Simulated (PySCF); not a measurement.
PySCF job for B(F)(Cl)2(NH3) (BCl₂FH₃N), SMILES FB(Cl)Cl.N (of its parts, which are bonded in the computed structure), neutral, multiplicity 1, PBE-D3(BJ)/def2-SVP. The structure is a stationary point at PBE-D3(BJ)/def2-SVP.

```python
import numpy as np
from pyscf import gto, scf, dft, df
from pyscf.hessian import thermo

mol = gto.M(
    atom='''
    B     0.22037632    0.23230837   -0.00000000
    F     1.42351030    0.88819408   -0.00000000
    Cl   -0.11523925   -0.71012649   -1.55253442
    Cl   -0.11523925   -0.71012649    1.55253442
    N    -0.92452091    1.42331806   -0.00000000
    H    -1.86485547    1.00231660   -0.00000000
    H    -0.82941898    2.01173449   -0.84267982
    H    -0.82941898    2.01173449    0.84267982
    ''',
    basis='def2-SVP',
    charge=0,
    spin=0,
    max_memory=1600,
    verbose=3,
)
mf = dft.RKS(mol, xc='pbe').density_fit(auxbasis='def2-universal-jkfit')
mf.disp = 'd3bj'
mf.grids.level = 3
mf.conv_tol = 1e-11
mf.max_cycle = 100
mf.kernel()

# [left out here: the lines that compute and print the analytic Hessian (its translational invariance restored by hand, since the grid's response is missing), thermochemistry and intensities]
```

It prints:

```
converged SCF energy = -1100.82934021798

WARN: DFTD3 does not support analytical Hessian, using finite difference


WARN: Mole.unit (angstrom) is changed to Bohr

Mode                                 0                   1                   2
Irrep
Freq [cm^-1]                      130.7155            206.4099            226.4411
Reduced mass [au]                   1.0196             10.0780              3.5679
Force const [Dyne/A]                0.0103              0.2530              0.1078
Char temp [K]                     188.0705            296.9779            325.7983
Normal mode                   x     y     z       x     y     z       x     y     z
       0   B                 0.00  0.00  0.00    0.00 -0.04  0.00   -0.00 -0.00 -0.04
       1   F                 0.00 -0.00  0.01    0.02 -0.09  0.00   -0.00 -0.00 -0.09
       2  Cl                 0.01  0.01 -0.00    0.01  0.05 -0.08    0.05 -0.03 -0.01
       3  Cl                -0.01 -0.01 -0.00    0.01  0.05  0.08   -0.05  0.03 -0.01
       4   N                -0.00  0.00  0.00   -0.04 -0.09 -0.00   -0.00 -0.00  0.15
       5   H                 0.00 -0.00  0.58   -0.01 -0.17 -0.00   -0.00 -0.00  0.25
       6   H                -0.35 -0.35 -0.28   -0.09 -0.09 -0.00   -0.12  0.14  0.24
       7   H                 0.35  0.35 -0.28   -0.09 -0.09  0.00    0.12 -0.14  0.24
Mode                                 3                   4                   5
Irrep
Freq [cm^-1]                      295.9228            337.7405            367.0674
Reduced mass [au]                   3.9890             10.7550              8.2019
Force const [Dyne/A]                0.2058              0.7228              0.6511
Char temp [K]                     425.7670            485.9334            528.1282
Normal mode                   x     y     z       x     y     z       x     y     z
       0   B                -0.09 -0.05 -0.00    0.00  0.00 -0.04   -0.07  0.02  0.00
       1   F                -0.11 -0.00  0.00    0.00 -0.00  0.15   -0.00 -0.13 -0.00
       2  Cl                 0.03 -0.02 -0.06   -0.03 -0.06 -0.05    0.04  0.01  0.04
       3  Cl                 0.03 -0.02  0.06    0.03  0.06 -0.05    0.04  0.01 -0.04
       4   N                 0.04  0.09 -0.00   -0.00 -0.00  0.04   -0.11  0.09 -0.00
       5   H                -0.07  0.34  0.00   -0.00 -0.00  0.11   -0.10  0.07 -0.00
       6   H                 0.20  0.07  0.01   -0.09  0.08  0.08   -0.14  0.10  0.00
       7   H                 0.20  0.07 -0.01    0.09 -0.08  0.08   -0.14  0.10 -0.00
Mode                                 6                   7                   8
Irrep
Freq [cm^-1]                      503.8540            671.8295            716.5585
Reduced mass [au]                   6.4542              2.3866              4.3952
Force const [Dyne/A]                0.9654              0.6347              1.3296
Char temp [K]                     724.9337            966.6131           1030.9681
Normal mode                   x     y     z       x     y     z       x     y     z
       0   B                -0.06 -0.06  0.00   -0.00 -0.00  0.19   -0.13  0.22 -0.00
       1   F                -0.09 -0.03 -0.00   -0.00  0.00 -0.02   -0.02 -0.03  0.00
       2  Cl                 0.01  0.04  0.05    0.00 -0.02 -0.04    0.01 -0.02 -0.01
       3  Cl                 0.01  0.04 -0.05   -0.00  0.02 -0.04    0.01 -0.02  0.01
       4   N                 0.08 -0.11 -0.00    0.00  0.00  0.09    0.09 -0.02 -0.00
       5   H                 0.02  0.03  0.00    0.00  0.00 -0.14    0.21 -0.31 -0.00
       6   H                 0.19 -0.13  0.00    0.27 -0.31 -0.10   -0.07 -0.03 -0.02
       7   H                 0.19 -0.13 -0.00   -0.27  0.31 -0.10   -0.07 -0.03  0.02
Mode                                 9                  10                  11
Irrep
Freq [cm^-1]                      829.1755            946.5796           1171.8258
Reduced mass [au]                   1.8332              2.3716              7.6933
Force const [Dyne/A]                0.7426              1.2520              6.2243
Char temp [K]                    1192.9989           1361.9173           1685.9965
Normal mode                   x     y     z       x     y     z       x     y     z
       0   B                 0.08 -0.10 -0.00   -0.00  0.00 -0.21   -0.21 -0.14 -0.00
       1   F                -0.09 -0.01  0.00    0.00  0.00  0.02    0.10  0.06  0.00
       2  Cl                 0.00  0.00  0.00    0.00  0.00  0.02    0.00  0.00  0.00
       3  Cl                 0.00  0.00 -0.00   -0.00 -0.00  0.02    0.00  0.00 -0.00
       4   N                 0.07  0.08  0.00    0.00 -0.00  0.09    0.02  0.03  0.00
       5   H                 0.31 -0.45 -0.00   -0.00  0.00 -0.16    0.10 -0.15 -0.00
       6   H                -0.31  0.10 -0.02    0.25 -0.31 -0.11   -0.09  0.00 -0.03
       7   H                -0.31  0.10  0.02   -0.25  0.31 -0.11   -0.09  0.00  0.03
Mode                                12                  13                  14
Irrep
Freq [cm^-1]                     1263.3544           1537.9462           1550.3475
Reduced mass [au]                   1.2130              1.0525              1.0504
Force const [Dyne/A]                1.1406              1.4667              1.4875
Char temp [K]                    1817.6856           2212.7622           2230.6049
Normal mode                   x     y     z       x     y     z       x     y     z
       0   B                 0.01 -0.00 -0.00    0.01  0.01  0.00   -0.00 -0.00  0.01
       1   F                -0.00 -0.00  0.00   -0.00 -0.00 -0.00    0.00  0.00 -0.00
       2  Cl                -0.00 -0.00  0.00   -0.00 -0.00  0.00    0.00  0.00  0.00
       3  Cl                -0.00 -0.00 -0.00   -0.00 -0.00 -0.00   -0.00 -0.00  0.00
       4   N                -0.08  0.08  0.00    0.04  0.04  0.00   -0.00 -0.00  0.06
       5   H                 0.19 -0.47  0.00   -0.10  0.33 -0.00    0.00 -0.00 -0.72
       6   H                 0.41 -0.29 -0.18   -0.27 -0.45 -0.37   -0.46 -0.08 -0.06
       7   H                 0.41 -0.29  0.18   -0.27 -0.45  0.37    0.46  0.08 -0.06
Mode                                15                  16                  17
Irrep
Freq [cm^-1]                     3350.4651           3472.6010           3491.6702
Reduced mass [au]                   1.0280              1.0932              1.0921
Force const [Dyne/A]                6.7990              7.7672              7.8450
Char temp [K]                    4820.5734           4996.2997           5023.7360
Normal mode                   x     y     z       x     y     z       x     y     z
       0   B                 0.00 -0.00  0.00   -0.00 -0.00  0.00    0.00  0.00  0.00
       1   F                -0.00  0.00 -0.00    0.00 -0.00 -0.00   -0.00 -0.00  0.00
       2  Cl                 0.00  0.00  0.00   -0.00  0.00 -0.00   -0.00  0.00  0.00
       3  Cl                 0.00  0.00 -0.00    0.00 -0.00 -0.00   -0.00  0.00 -0.00
       4   N                 0.02 -0.03  0.00   -0.00 -0.00  0.08    0.06  0.05  0.00
       5   H                -0.43 -0.21  0.00    0.00  0.00  0.01   -0.76 -0.34  0.00
       6   H                 0.07  0.34 -0.50    0.07  0.39 -0.55   -0.02 -0.18  0.27
       7   H                 0.07  0.34  0.50   -0.07 -0.39 -0.55   -0.02 -0.18 -0.27
temperature 298.1500 [K]
pressure 101325.00 [Pa]
Rotational constants [GHz] 3.48039 2.22123 1.92644
Symmetry number 1
Zero-point energy (ZPE) 0.04800 [Eh]   126029.604 [J/mol]
                           tot       elec      trans        rot        vib
Entropy [J/mol/K]       334.814      0.000    168.217    114.934     51.663
Cv [J/mol/K]             87.124      0.000     12.472     12.472     62.181
Cp [J/mol/K]             95.439      0.000     20.786     12.472     62.181
Internal energy [J/mol]                      3718.434   3718.434 135217.099
Internal energy [Eh]   -1100.77501  -1100.82934
Enthalpy [J/mol]                             6197.391   3718.434 135217.099
Enthalpy [Eh]          -1100.77406
Gibbs free energy [J/mol]                  -43956.433 -30549.136 119813.729
Gibbs free energy [Eh] -1100.81208
mode   freq/cm-1   IR/(km/mol)
   1      130.72         0.062
   2      206.41         4.671
   3      226.44         9.556
   4      295.92         7.296
   5      337.74         0.204
   6      367.07         9.473
   7      503.85         6.128
   8      671.83        79.255
   9      716.56       100.636
  10      829.18        63.112
  11      946.58       303.841
  12     1171.83       256.479
  13     1263.35       176.434
  14     1537.95        28.716
  15     1550.35        17.771
  16     3350.47         9.932
  17     3472.60        39.038
  18     3491.67        59.124
max |gradient| / (hartree/bohr): 0.00032241684340591364
APT charges: [ 1.5129 -0.6358 -0.5293 -0.5293 -0.4295  0.2206  0.1951  0.1951]
```

The run converged.
